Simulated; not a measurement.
Reactions of CH3Cl3Ge (`[CH3][Ge]([Cl])([Cl])[Cl]`).

Calculated with an electronic-structure code (gas phase, PBE0-D4/def2-TZVP geometries, no zero-point term in ΔE). CCSD(T)/CBS adds triple-zeta CCSD(T) − MP2 to the extrapolated MP2 energy (def2 sets, frozen cores). This one scheme is used for every species, atoms too. DFT in def2-TZVPP. No spin–orbit coupling; open shells (•) take unrestricted orbitals. Spin–orbit coupling would lower the free atoms: a little for C, Cl; clearly for Ge. For Br, Ge outer-core shells are correlated without core-valence functions, so the limit isn't a true one: a few kJ/mol of doubt a bond, and 10 to 20 or more in all where bonds break to atoms. Scalar relativity is left out up to krypton. One conformer a species, not always the lowest.

```
                                                                                    reaction  PBE0-D4 (kJ/mol)  ωB97M-V (kJ/mol)  HF/CBS(def2) (kJ/mol)  B2PLYP (kJ/mol)  CCSD(T)/CBS(def2) (kJ/mol)
                      `[CH3][Ge]([Cl])([Cl])[Cl]` + NH₃ → `[CH3][Ge]([NH2])([Cl])[Cl]` + HCl                66                64                     63               64                          60
                     `[CH3][Ge]([Cl])([Cl])[Cl]` → `[CH2]` (triplet) + `[Cl][GeH]([Cl])[Cl]`               486               491                    336              479                         491
         `[CH3][Ge]([Cl])([Cl])[Cl]` + `C=C(N)N` → `[CH3][Ge]([NH2])([Cl])[Cl]` + `C=C(N)Cl`                91                87                     97               86                          80
                       `[CH3][Ge]([Cl])([Cl])[Cl]` + H₂S → `[CH3][Ge]([SH])([Cl])[Cl]` + HCl                23                27                     37               27                          23
                         `[CH3][Ge]([Cl])([Cl])[Cl]` + H–F → `[F][Ge]([Cl])([Cl])[Cl]` + CH₄               -45               -52                    -71              -57                         -42
                        `[CH3][Ge]([Cl])([Cl])[Cl]` + H₂S → `[SH][Ge]([Cl])([Cl])[Cl]` + CH₄               -45               -41                    -38              -43                         -39
                                        `[CH3][Ge]([Cl])([Cl])[Cl]` → `[Cl][Ge][Cl]` + `CCl`               196               187                    182              179                         192
`[CH3][Ge]([Cl])([Cl])[Cl]` + `B[SiH](O)[SiH3]` → `CB[SiH](O)[SiH3]` + `[Cl][GeH]([Cl])[Cl]`                -1                 2                      6                4                           7
                                       `[CH3][Ge]([Cl])([Cl])[Cl]` → C• + 3 Cl• + Ge• + 3 H•              2665              2658                   1969             2603                        2658
                        `[CH3][Ge]([Cl])([Cl])[Cl]` + HBr → `[Cl][Ge]([Cl])([Cl])[Br]` + CH₄               -68               -65                    -70              -67                         -62
```

Largest T1 diagnostic: 0.014, for `B[SiH](O)[SiH3]`.

Wall times of runs on species here (2 to 14 atoms): PBE0-D4/def2-TZVPP single point (20 runs), 0.15 to 7 s each; B97M-V/def2-TZVPP single point (19 runs), 0.45 to 14 s each; wB97M-V/def2-TZVPP single point (20 runs), 0.55 to 20 s each; PBE0-D4/def2-TZVP relaxation (20 runs), 0.6 to 54 s each; CCSD(T)/def2-TZVPP single point (20 runs), 0.25 s to 13 min each; PBE0-D4/def2-TZVP vibrational analysis (19 runs), 1.2 s to 2.7 min each. They ran on 2 to 4 threads of various AMD EPYC, Arm Neoverse and Intel Xeon processors (where recorded). Some hosts were shared, so the times are rough. The program was a development build.
